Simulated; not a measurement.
C$_{3}$H$_{7}$O, doublet, at a GFN2-xTB geometry. Base run: CCSD(T)/6-31G* in the program.

Here is a job for the program.
Input:
```yaml
crystal:
  periodic: [false, false, false]
  atoms:
    - {symbol: C, position_ang: [1.30861165, -0.66808246, 0.05267166]}
    - {symbol: C, position_ang: [-0.00226890, -0.00591686, -0.17384347]}
    - {symbol: C, position_ang: [-1.27029302, -0.62710254, 0.29491680]}
    - {symbol: O, position_ang: [0.06023236, 1.37157344, -0.29096905]}
    - {symbol: H, position_ang: [1.53836213, -0.77241003, 1.12095110]}
    - {symbol: H, position_ang: [1.31221258, -1.66639962, -0.38308611]}
    - {symbol: H, position_ang: [2.09542902, -0.07348666, -0.40356032]}
    - {symbol: H, position_ang: [-2.13152788, -0.19910151, -0.22168556]}
    - {symbol: H, position_ang: [-1.42994138, -0.48737857, 1.37424529]}
    - {symbol: H, position_ang: [-1.24957241, -1.69737896, 0.10318956]}
    - {symbol: H, position_ang: [-0.83311926, 1.73017914, -0.30477162]}
basis:
  gaussian:
    orbitals: 6-31G*
magnetization: {spin_polarized: true, initial_magnetization: 1}
correlation: {method: ccsd_t}
```

The base run was repeated with changes; each row names its change, and settings that it needs were set with it.

```json
[
 {"change": "base", "ΔE vs base (kcal/mol)": "0.000", "MP2 correlation (Eh)": "-0.54974", "CC correlation without the perturbative part (Eh)": "-0.59488", "basis functions": "74", "core-seconds (rough)": "30"},
 {"change": "reference functional = pbe0", "ΔE vs base (kcal/mol)": "…", "MP2 correlation (Eh)": "-", "CC correlation without the perturbative part (Eh)": "…", "basis functions": "74", "core-seconds (rough)": "20"},
 {"change": "fitting = cc-pVTZ-JKFIT (mean field), cc-pVTZ-RIFIT (correlation)", "ΔE vs base (kcal/mol)": "0.032", "MP2 correlation (Eh)": "-0.54971", "CC correlation without the perturbative part (Eh)": "-0.59487", "basis functions": "74", "core-seconds (rough)": "20"},
 {"change": "method = bccd_t", "ΔE vs base (kcal/mol)": "-0.104", "MP2 correlation (Eh)": "-0.54974", "CC correlation without the perturbative part (Eh)": "-0.59378", "basis functions": "74", "core-seconds (rough)": "30"},
 {"change": "method = mp2", "ΔE vs base (kcal/mol)": "…", "MP2 correlation (Eh)": "-0.54974", "CC correlation without the perturbative part (Eh)": "-", "basis functions": "74", "core-seconds (rough)": "2"},
 {"change": "diis_vectors = 4", "ΔE vs base (kcal/mol)": "0.000", "MP2 correlation (Eh)": "-0.54974", "CC correlation without the perturbative part (Eh)": "-0.59488", "basis functions": "74", "core-seconds (rough)": "20"},
 {"change": "accuracy = high", "ΔE vs base (kcal/mol)": "-0.003", "MP2 correlation (Eh)": "-0.54975", "CC correlation without the perturbative part (Eh)": "-0.59488", "basis functions": "74", "core-seconds (rough)": "60"},
 {"change": "method = bccd", "ΔE vs base (kcal/mol)": "…", "MP2 correlation (Eh)": "-0.54974", "CC correlation without the perturbative part (Eh)": "-0.59378", "basis functions": "74", "core-seconds (rough)": "20"},
 {"change": "lower_state_search = off", "ΔE vs base (kcal/mol)": "0.000", "MP2 correlation (Eh)": "-0.54974", "CC correlation without the perturbative part (Eh)": "-0.59488", "basis functions": "74", "core-seconds (rough)": "20"},
 {"change": "diis_vectors = 2", "ΔE vs base (kcal/mol)": "0.000", "MP2 correlation (Eh)": "-0.54974", "CC correlation without the perturbative part (Eh)": "-0.59488", "basis functions": "74", "core-seconds (rough)": "30"}
]
```

Some entries are withheld; supply them.


- reference functional = pbe0, ΔE vs base (kcal/mol): 1.38
- reference functional = pbe0, CC correlation without the perturbative part (Eh): -0.60908
- method = mp2, ΔE vs base (kcal/mol): 37.84
- method = bccd, ΔE vs base (kcal/mol): 10.20
